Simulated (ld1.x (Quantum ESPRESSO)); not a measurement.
**Logarithmic derivatives: Cm, PAW**

```json
{
 "Element": "Cm",
 "Generator": "ld1.x (Quantum ESPRESSO) 7.5",
 "Type": "PAW",
 "Functional": "PBEsol",
 "Relativity": "scalar-relativistic",
 "Frozen core": "[Xe] 4f14 5d10",
 "Valence charge": "18",
 "Reference configuration": "5f7 6s2 6p6 6d1 7s1.5 7p0.5",
 "Partial waves": "6s (bound): rcut 2.00, rcutus 2.15 bohr; 7s (bound): rcut 2.00, rcutus 2.15 bohr; 6p (bound): rcut 2.20, rcutus 2.55 bohr; 7p (bound): rcut 2.20, rcutus 2.55 bohr; 6d (bound): rcut 2.10, rcutus 2.50 bohr; 6d channel at 0.45 Ry: rcut 2.10, rcutus 2.50 bohr; 5f (bound): rcut 1.20, rcutus 1.60 bohr; 5f channel at -0.15 Ry: rcut 1.20, rcutus 1.60 bohr",
 "Local potential": "all-electron potential smoothed inside 2.50 bohr (lloc = -1)",
 "Core correction": "Bessel-smoothed model core, default radius (core density twice the valence density)",
 "Augmentation charge": "GAUSS, radius 1.35 bohr"
}
```

The phase is arctan(r·u′/u) with u = r·R(r), unwrapped; energies in Ry, scanned from -6 to 5 Ry. A pole is an energy at which the radial function vanishes at the test radius. The pseudo phase is shifted by a multiple of π to meet the all-electron one at the reference energy, and phase errors are pseudo minus all-electron; the curves can meet again beyond the range given. Levels narrower than the energy grid can be missing from the lists of poles.

```json
{"channel": "s", "radius (bohr)": "2.77", "reference energy (Ry)": "-0.37", "poles, all-electron": "-4.11, 3.06", "poles, pseudo": "-4.11, 3.12", "unbroken range about the reference energy with phases within 0.05 rad": "the whole range", "phase error 1 Ry above the reference energy (rad)": "+0.002"}
{"channel": "p", "radius (bohr)": "2.77", "reference energy (Ry)": "-0.11", "poles, all-electron": "-1.66", "poles, pseudo": "-5.50, -1.66", "unbroken range about the reference energy with phases within 0.05 rad": "above -5.4", "phase error 1 Ry above the reference energy (rad)": "-0.001"}
{"channel": "d", "radius (bohr)": "2.77", "reference energy (Ry)": "-0.19", "poles, all-electron": "1.10", "poles, pseudo": "1.10", "unbroken range about the reference energy with phases within 0.05 rad": "below 3.6", "phase error 1 Ry above the reference energy (rad)": "-0.000"}
{"channel": "f", "radius (bohr)": "2.77", "reference energy (Ry)": "-0.56", "poles, all-electron": "-0.46, 4.57", "poles, pseudo": "-0.46, 4.65", "unbroken range about the reference energy with phases within 0.05 rad": "the whole range", "phase error 1 Ry above the reference energy (rad)": "-0.000"}
```

The ghost test of this file was not conclusive. Its overlap operator is not positive definite in a basis up to 400 Ry (lowest eigenvalue s -0.0044, p -0.15), so the file is unfit for use: the generalised eigenproblem breaks down once the basis is large enough, and its test numbers describe a broken file.

Phases in the s channel:

```tsv
E (Ry)	all-electron	pseudo
-6.00	1.398	1.398
-5.74	1.391	1.391
-5.48	1.383	1.383
-5.22	1.372	1.372
-4.96	1.356	1.356
-4.70	1.328	1.328
-4.44	1.239	1.240
-4.18	-1.395	-1.395
-3.92	-1.691	-1.691
-3.66	-1.736	-1.736
-3.40	-1.760	-1.760
-3.14	-1.780	-1.779
-2.88	-1.797	-1.797
-2.62	-1.816	-1.816
-2.36	-1.837	-1.837
-2.10	-1.862	-1.861
-1.84	-1.891	-1.891
-1.58	-1.929	-1.929
-1.32	-1.978	-1.978
-1.06	-2.046	-2.046
-0.80	-2.147	-2.147
-0.54	-2.307	-2.307
-0.28	-2.584	-2.584
-0.02	-3.050	-3.049
0.24	-3.611	-3.610
0.50	-4.016	-4.015
0.76	-4.249	-4.248
1.02	-4.388	-4.386
1.28	-4.477	-4.475
1.54	-4.540	-4.537
1.80	-4.586	-4.583
2.06	-4.622	-4.619
2.32	-4.651	-4.648
2.58	-4.675	-4.672
2.84	-4.696	-4.693
3.10	-4.715	-4.711
3.36	-4.733	-4.728
3.62	-4.749	-4.744
3.88	-4.765	-4.758
4.14	-4.782	-4.773
4.40	-4.798	-4.788
4.66	-4.815	-4.803
4.92	-4.834	-4.819
```

The run behind this took 2.6 s (wall time) on one thread (processor not recorded).
